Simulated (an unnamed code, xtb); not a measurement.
# Relative energy of two isomers of C4H3ClNP

Structure a is `ClC1=NC=CP=C1`, a singlet and structure b is `ClC1=NC=CC=P1`, a singlet. Both are isolated molecules in the gas phase, relaxed with PBE0-D3(BJ)/def2-SVP.

Energies in hartree; the thermal terms are from GFN2-xTB frequencies at re-optimised GFN2-xTB minima (ideal gas, soft modes damped towards free rotors, one conformer each, 298.15 K, 1 atm) and include the zero-point energy:

```
                               a            b
E, CCSD(T)/def2-SVP  −1008.469588  −1008.466152
    E, MP2/def2-SVP  −1008.388827  −1008.385034
  E, MP2/def2-TZVPP  −1009.130400  −1009.126455
  zero-point energy      0.060264      0.060388
       H(298 K) − E      0.067394      0.067554
       G(298 K) − E      0.029212      0.029299
```

Problem. Correct the CCSD(T) difference for the basis set by the MP2 change, then work out ΔE, ΔE₀, ΔH and ΔG for a → b in kJ/mol (1 Eh = 2625.50 kJ/mol) and the equilibrium ratio [b]/[a].

Solution. 1. Differences b − a: CCSD(T) +0.003436, MP2 in the small set +0.003793, MP2 in the large set +0.003945 Eh.
2. ΔE = +0.003436 + (+0.003945 − (+0.003793)) = +0.003588 Eh = +9.42 kJ/mol.
3. ΔE₀ = ΔE + ΔZPE = +0.003588 + (+0.000124) Eh = +9.75 kJ/mol.
4. ΔH = ΔE + (+0.000160) Eh = +9.84 kJ/mol.
5. ΔG = ΔE + (+0.000087) Eh = +9.65 kJ/mol, so ΔS = (ΔH − ΔG)/T = +0.6 J/(mol K).
6. kT = 0.9442 mEh, so K = [b]/[a] = exp(−ΔG/kT) = exp(−3.89) ≈ 0.02.

Structure a is favoured at this temperature. An error of 4 kJ/mol in ΔG would change K by a factor of 5. Mirror images and further conformers aren't counted.

As drawn, both hold the same kinds of bond in the same numbers.

Other levels gave ΔE = +8.0 (GFN2-xTB); +3.0 (HF/STO-3G, GFN2-xTB geometries); +6.5 (r2SCAN-D4/def2-SVP, GFN2-xTB geometries); +8.1 (PBE0-D3(BJ)/def2-SVP); +14.4 (HF/def2-SVP); +10.0 (MP2/def2-SVP); +9.0 (CCSD(T)/def2-SVP) kJ/mol. The correlated steps freeze 15 core orbitals. Programs: unnamed code, xtb 6.7.1.

Wall-clock times with 10 atoms in the input: unnamed code (10 runs), 0.45 to 36 s each. They ran on 2 threads of Intel Xeon at 2.7 GHz. Each time covers all that its run computed. The hosts were shared, so the times are rough. The unnamed code was a development build.
